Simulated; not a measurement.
Species: Mg4+. Configuration: [He] 2s2 2p4.

All-electron calculation, non-relativistic Kohn-Sham, MS2 meta-GGA, spin-polarised, spherical densities, point nucleus; open shells are filled with parallel spins first; meta-GGA in the generalised Kohn-Sham scheme. Program: a radial shooting solver on a logarithmic mesh with Libxc functionals.

Energy parts (eV):
| part | energy |
|---|---|
| total | -5231.175 |
| kinetic | 5224.294 |
| electron-nucleus | -11855.953 |
| Hartree | 1786.339 |
| exchange-correlation | -385.854 |

Orbitals (lengths in bohr, moments of r in powers of bohr; <r^-3> diverges for s and p1/2; r(90%) holds 90 % of the orbital's charge):
[
 {"orbital": "1s up", "occ.": "1", "eigenvalue (eV)": "-1364.016", "<r^-3>": "-", "r(90%)": "0.233", "<r>": "0.1307"},
 {"orbital": "1s down", "occ.": "1", "eigenvalue (eV)": "-1360.915", "<r^-3>": "-", "r(90%)": "0.233", "<r>": "0.1304"},
 {"orbital": "2s up", "occ.": "1", "eigenvalue (eV)": "-166.3757", "<r^-3>": "-", "r(90%)": "1.00", "<r>": "0.6430"},
 {"orbital": "2s down", "occ.": "1", "eigenvalue (eV)": "-158.8444", "<r^-3>": "-", "r(90%)": "1.02", "<r>": "0.6534"},
 {"orbital": "2p up", "occ.": "3", "eigenvalue (eV)": "-132.6301", "<r^-3>": "31.27", "r(90%)": "0.995", "<r>": "0.6016"},
 {"orbital": "2p down", "occ.": "1", "eigenvalue (eV)": "-124.6403", "<r^-3>": "30.30", "r(90%)": "1.02", "<r>": "0.6157"}
]

The highest occupied level is 2p down at -124.64 eV. The density falls to 0.001 e/bohr^3 at r = 1.89 bohr. Summed over all electrons, <r^2> = 2.860 bohr^2, which gives a Langevin (diamagnetic) susceptibility term of -2.27 x 10^-6 cm^3/mol. For comparison, the ionisation energy in NIST's Atomic Spectra Database is 141.33 eV (semi-empirical). In exact Kohn-Sham theory the highest level is minus the ionisation energy, but local and semilocal functionals leave it too shallow, through self-interaction and a potential that decays too fast; potentials with the right tail come closer. The spin density at the nucleus is 0.251 e/bohr^3 (1s -1.382, 2s 1.633), a Fermi contact field of 13.2 T. Virial ratio -V/T = 2.00132.

Run on one thread of a shared host, so times are rough (Intel(R) Xeon(R) Platinum 8375C CPU @ 2.90GHz): 0.08 s of CPU time, 0.08 s wall, 11 iterations on 2476 mesh points.
